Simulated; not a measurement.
Reaction (redistribution): `[CH3][Al]([OH])[O][SiH3]` + `O[AsH][SiH3]` → `[OH][Al]([OH])[O][SiH3]` + `C[AsH][SiH3]`

Computed with an electronic-structure code on PBE0-D4/def2-TZVP structures; ΔE is electronic, products minus reactants. CCSD(T)/CBS is the MP2 limit (def2-TZVPP, def2-QZVPP) plus CCSD(T) − MP2 in def2-TZVPP, frozen cores. This one scheme is used for every species. Functionals use def2-TZVPP. B3LYP here is the variant with VWN-RPA as its local correlation; programs differ in this. For As outer-core shells are correlated without core-valence functions, which leaves a few kJ/mol of doubt a bond. Scalar relativity is left out up to krypton. One conformer a species, not always the lowest.

`[CH3][Al]([OH])[O][SiH3]`:

```xyz
12

C     0.977    2.047   -0.012
Al    0.956    0.117    0.092
O     2.412   -0.724    0.292
O    -0.484   -0.756   -0.017
Si   -1.957   -1.422   -0.121
H     1.974    2.449    0.178
H     0.659    2.388   -1.001
H     0.285    2.488    0.711
H     2.463   -1.677    0.345
H    -2.283   -1.729   -1.540
H    -2.009   -2.686    0.662
H    -2.993   -0.494    0.411
```

`O[AsH][SiH3]`:

Cartesian coordinates in Å:
```
O -0.967 0.843 -1.456
As -0.277 -0.778 -1.025
Si 0.750 -0.028 0.979
H -0.947 0.923 -2.413
H -1.497 -1.293 -0.257
H 1.112 -1.230 1.778
H -0.159 0.846 1.762
H 1.987 0.718 0.633
```

`[OH][Al]([OH])[O][SiH3]`:

```xyz
10

O     0.607    1.976   -1.243
Al    0.397    1.138    0.204
O     0.733    1.908    1.668
O    -0.142   -0.447    0.150
Si   -0.661   -1.890   -0.386
H     0.913    2.881   -1.265
H     0.632    1.480    2.516
H    -2.035   -1.773   -0.943
H    -0.686   -2.859    0.742
H     0.244   -2.414   -1.444
```

`C[AsH][SiH3]`:

Cartesian coordinates in Å:
```
C -0.544 -1.465 0.462
As -0.979 0.438 0.791
Si 0.507 1.318 -0.818
H -0.974 -2.060 1.267
H 0.529 -1.646 0.408
H -1.010 -1.764 -0.477
H 0.032 0.646 1.914
H -0.050 1.043 -2.170
H 1.860 0.702 -0.736
H 0.628 2.789 -0.641
```

```json
{"level": "PBE-D4", "ΔE (kJ/mol)": "-120.8", "difference from CCSD(T)/CBS": "18.4"}
{"level": "r2SCAN-D4", "ΔE (kJ/mol)": "-132.0", "difference from CCSD(T)/CBS": "7.2"}
{"level": "PBE0-D4", "ΔE (kJ/mol)": "-129.8", "difference from CCSD(T)/CBS": "9.4"}
{"level": "B3LYP-D4", "ΔE (kJ/mol)": "-128.8", "difference from CCSD(T)/CBS": "10.4"}
{"level": "ωB97X-V", "ΔE (kJ/mol)": "-129.0", "difference from CCSD(T)/CBS": "10.2"}
{"level": "ωB97M-V", "ΔE (kJ/mol)": "-129.5", "difference from CCSD(T)/CBS": "9.7"}
{"level": "B2PLYP", "ΔE (kJ/mol)": "-133.6", "difference from CCSD(T)/CBS": "5.6"}
{"level": "PBE", "ΔE (kJ/mol)": "-119.2", "difference from CCSD(T)/CBS": "20.0"}
{"level": "r2SCAN", "ΔE (kJ/mol)": "-131.8", "difference from CCSD(T)/CBS": "7.4"}
{"level": "PBE0", "ΔE (kJ/mol)": "-128.5", "difference from CCSD(T)/CBS": "10.7"}
{"level": "B3LYP", "ΔE (kJ/mol)": "-126.1", "difference from CCSD(T)/CBS": "13.1"}
{"level": "HF/def2-TZVPP", "ΔE (kJ/mol)": "-141.0", "difference from CCSD(T)/CBS": "-1.8"}
{"level": "MP2/def2-TZVPP", "ΔE (kJ/mol)": "-147.1", "difference from CCSD(T)/CBS": "-7.9"}
{"level": "SCS-MP2/def2-TZVPP", "ΔE (kJ/mol)": "-142.9", "difference from CCSD(T)/CBS": "-3.7"}
{"level": "CCSD/def2-TZVPP", "ΔE (kJ/mol)": "-141.6", "difference from CCSD(T)/CBS": "-2.4"}
{"level": "CCSD(T)/def2-TZVPP", "ΔE (kJ/mol)": "-140.0", "difference from CCSD(T)/CBS": "-0.8"}
{"level": "HF/def2-QZVPP", "ΔE (kJ/mol)": "-140.3", "difference from CCSD(T)/CBS": "-1.1"}
{"level": "MP2/def2-QZVPP", "ΔE (kJ/mol)": "-146.3", "difference from CCSD(T)/CBS": "-7.1"}
{"level": "SCS-MP2/def2-QZVPP", "ΔE (kJ/mol)": "-142.2", "difference from CCSD(T)/CBS": "-3.0"}
{"level": "HF/CBS(def2)", "ΔE (kJ/mol)": "-140.2", "difference from CCSD(T)/CBS": "-1.0"}
{"level": "MP2/CBS(def2)", "ΔE (kJ/mol)": "-146.2", "difference from CCSD(T)/CBS": "-7.0"}
{"level": "CCSD/CBS(def2)", "ΔE (kJ/mol)": "-140.7", "difference from CCSD(T)/CBS": "-1.5"}
{"level": "CCSD(T)/CBS", "ΔE (kJ/mol)": "-139.2", "difference from CCSD(T)/CBS": "0"}
```

Largest T1 diagnostic among the species: 0.012.

From PBE to PBE0 (25 % exact exchange), in def2-TZVPP and without D4, ΔE moves by −9.3 kJ/mol.

CCSD(T)/CBS has its own doubt, a few kJ/mol and more with outer-core shells, so smaller differences from it don't rank the levels.

Wall times of runs on species here (8 to 12 atoms): PBE-D4/def2-TZVPP single point (4 runs), 1.6 to 3.2 s each on 2 to 4 threads; B3LYP-D4/def2-TZVPP single point (4 runs), 2.9 to 6.5 s each on 2 to 4 threads; B97M-V/def2-TZVPP single point (3 runs), 5.5 to 11 s each on 2 to 4 threads; MP2/def2-QZVPP single point (3 runs), 12 to 20 s each on 2 to 4 threads; CCSD(T)/def2-QZVPP single point, 27 s on one NVIDIA H100 GPU, with 2 threads; PBE0-D4/def2-TZVP vibrational analysis (3 runs), 80 s to 2.2 min each on 2 to 4 threads. They ran on various AMD EPYC, Arm Neoverse and Intel Xeon processors. The hosts and some GPUs were shared, so the times are rough. The program was a development build.
